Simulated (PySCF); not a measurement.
Species: cyclo-(Me2SnNH)2, C₄H₁₄N₂Sn₂.
Geometry (PBE0-D3(BJ)/def2-SVP, Å), atoms numbered from 1 in this order:
```xyz
22
C4H14N2Sn2 angstrom
Sn    -0.4980    0.1192    1.4523
C     -2.1367    1.3872    2.0386
C      0.3559   -0.9439    3.1172
N      0.8589    1.0563    0.2109
Sn     0.4862   -0.1260   -1.4398
C     -0.3753    0.9487   -3.0935
C      2.1191   -1.3848   -2.0600
N     -0.8623   -1.0660   -0.1954
H     -3.0598    0.7961    2.1300
H     -1.9283    1.8681    3.0052
H     -2.2759    2.1611    1.2712
H      1.0442   -1.7122    2.7392
H     -0.4373   -1.4277    3.7057
H      0.9068   -0.2522    3.7713
H      1.8092    1.2578    0.5153
H      0.4147    1.4495   -3.6717
H     -1.0731    1.7048   -2.7080
H     -0.9165    0.2590   -3.7577
H      2.9838   -0.7706   -2.3511
H      2.4028   -2.0421   -1.2267
H      1.8178   -2.0004   -2.9199
H     -1.8003   -1.3271   -0.4902
```

Computed with PySCF 2.14.0, density-fitted response routines, TDDFT wB97X-D/def2-SVPD, vertical, gas phase, core orbitals frozen in the response, def2 core potentials past Kr. Spin–orbit coupling is left out.

Transition dipole moments from the ground state, in atomic units and in the frame of the coordinates above (overall signs are arbitrary), for the states with f of 0.002 or more among the lowest 9:

```tsv
state	E (eV)	μx	μy	μz
S2	5.239	-0.479	0.940	-0.246
S3	5.941	0.240	-0.267	0.103
S4	5.972	0.118	-0.164	0.052
S7	6.734	0.050	-0.016	-0.146
S8	6.930	-0.297	0.293	-0.077
S9	6.970	0.572	-0.132	-1.706
```

**Question.** Work out the oscillator strengths.

**Answer.** f = (2/3) ΔE |μ|² with ΔE in hartree (27.2114 eV).

```
state  |μ|² (au)  |μ| (D)      f
   S2      1.174     2.75  0.151
   S3      0.139     0.95  0.020
   S4      0.044     0.53  0.006
   S7      0.024     0.39  0.004
   S8      0.180     1.08  0.031
   S9      3.257     4.59  0.556
```

**Question.** What angle do the transition dipoles of S3 and S9 make?

**Answer.** |cos θ| = |μa·μb| / (|μa| |μb|) = 0.00, so θ ≈ 90° (taken between 0 and 90°, since the signs are arbitrary).

**Question.** What peak molar absorption coefficient would the strongest computed level give as a lone Gaussian band 0.5 eV wide at half height?

**Answer.** ε(max) = 2.175×10⁸ f / FWHM, with the width in cm⁻¹. S9: 2.175×10⁸ × 0.5561 / 4033 ≈ 30000 L mol⁻¹ cm⁻¹.

One conformer stands for the species.

The TDDFT wB97X-D/def2-SVPD run behind this (22 atoms in its input) took 1.7 min on one thread of AMD EPYC 9R45, with a peak memory of 1.7 GiB. The host was shared with other jobs.
